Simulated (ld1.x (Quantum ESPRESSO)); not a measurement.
Values are calculated unless marked as measured or tabulated.
**Pseudopotentials across the periodic table**

Generated with ld1.x 7.5 (TM, RRKJ, ultrasoft, PAW), atompaw 4.2 or ONCVPSP 4.0.1. The cutoff is in Ry: for ld1.x and atompaw files where the sum of valence levels is converged to 10 mRy in a Bessel basis, for ONCV files where the hardest occupied wave has 1 mHa per electron of residual kinetic energy. The error is the largest all-electron minus pseudo excitation energy over each file’s own four to seven test configurations (ionisations up to +4, promotions, holes and added fractions of an electron), all of which were solved. The labels leave out finer settings (local radius, basis sizes, second energies), which also bear on the numbers. Spin-polarised tests are not counted. The rows are a selection from randomly drawn settings: files with unsolved tests, undetermined cutoffs or missed reference levels are left out.

A true bound ghost makes a file unfit for plane-wave use even where its test errors are small: the radial tests pick states by their node count and pass the ghost by.

| element | potential | cutoff (Ry) | largest error (meV) | bound ghosts |
| --- | --- | --- | --- | --- |
| Fe | TM, Wu–Cohen, scalar-relativistic, rc 1.80/1.40/1.75 (spd), local p, core correction no, reference 3p6 3d6 4s0 4p0 | 90 | +368 | s |
| In | PAW, LDA (PZ), scalar-relativistic, rc 2.10/3.40/2.95 (spd), local smoothed, core correction yes, reference 5s2 5p1 | 8 | -242 | s, d |
| Sn | TM, Wu–Cohen, scalar-relativistic, rc 2.80/2.50 (sp), local s, core correction no, reference 5s2 5p2 | 12 | +24 | none |
| Pt | TM, PBE, scalar-relativistic, rc 2.40/2.90/1.80 (spd), local d, core correction no, reference 5d9 6s0.75 6p0.25 | 40 | -120 | s, p |
| Pb | TM, PBE, scalar-relativistic, rc 2.05/2.60/1.70 (spd), local p, core correction yes, reference 5d10 6s2 6p2 | 55 | -198 | none |
| At | TM semilocal, PBE, scalar-relativistic, rc 1.55/1.70/1.40 (spd), local d, core correction no, reference 6s2 6p5 | 60 | -76 | none |
| At | ultrasoft, LDA (PZ), fully relativistic, rc 1.65/2.05/1.40 (spd), local smoothed, core correction yes, reference 5d10 6s2 6p3.5 | 80 | -167 | s, p3/2, p1/2 |

Task: Fill in the row for Br: ultrasoft, LDA (PZ), scalar-relativistic, rc 1.50/1.80/1.70 (spd), local smoothed, core correction no, reference 4s2 4p5.

Result: cutoff 18 Ry, largest error +141 meV, bound ghosts: none.

Time and hardware: 8 timed runs behind this took 1.4 to 3.1 s of wall time each (median 2.1 s), on one thread (processor not recorded).
